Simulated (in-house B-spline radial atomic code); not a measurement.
Inner levels of radon as electrons are removed. A shift is the extra binding of the orbital against the neutral atom ([Xe] 4f14 5d10 6s2 6p6). The density at the nucleus is averaged over the nuclear charge. Computed with a radial B-spline atomic code at the basis-set limit: Dirac-Hartree-Fock, jj configuration that fills j = l - 1/2 first, finite nuclei.

A number in brackets counts the electrons of a j subshell.

| ion | configuration | shift of 3p3/2 (eV) | shift of 4s1/2 (eV) | shift of 1s1/2 (eV) | radius of 3p3/2 (bohr) | radius of 4s1/2 (bohr) | radius of 1s1/2 (bohr) | Σ<r²> (bohr²) | change of density at nucleus (bohr⁻³) |
| --- | --- | --- | --- | --- | --- | --- | --- | --- | --- |
| Rn50+ | [Ar] 3d10 4s2 4p6 | 2506.11 | 2186.8 | 2634.34 | 0.16655 | 0.32282 | 0.015044 | 1.52 | 4988.83 |
| Rn51+ | [Ar] 3d10 4s2 4p1/2(2) 4p3/2(3) | 2589.03 | 2250.8 | 2737.23 | 0.16657 | 0.32163 | 0.015043 | 1.3797 | 5817.31 |
| Rn52+ | [Ar] 3d10 4s2 4p1/2(2) 4p3/2(2) | 2672.59 | 2315.22 | 2841.2 | 0.1664 | 0.32046 | 0.015043 | 1.2418 | 6658.26 |
| Rn53+ | [Ar] 3d10 4s2 4p1/2(2) 4p3/2(1) | 2756.79 | 2380.05 | 2946.24 | 0.16623 | 0.31929 | 0.015043 | 1.1062 | 7511.9 |
| Rn54+ | [Ar] 3d10 4s2 4p1/2(2) | 2841.63 | 2445.29 | 3052.36 | 0.16606 | 0.31813 | 0.015042 | 0.97307 | 8378.21 |
| Rn55+ | [Ar] 3d10 4s2 4p1/2(1) | 2933.36 | 2513.23 | 3170.15 | 0.16582 | 0.31697 | 0.015041 | 0.85759 | 7539.54 |
| Rn56+ | [Ar] 3d10 4s2 | 3025.8 | 2581.61 | 3289.2 | 0.16558 | 0.31582 | 0.015041 | 0.74416 | 6672.69 |
| Rn57+ | [Ar] 3d10 4s1 | 3116.62 | 2658.39 | 3402.13 | 0.16535 | 0.31443 | 0.01504 | 0.62961 | -10841.3 |

Time and hardware: 9 timed runs behind this took 0.43 to 1.9 s of wall time each (median 0.51 s), on one thread (processor not recorded).
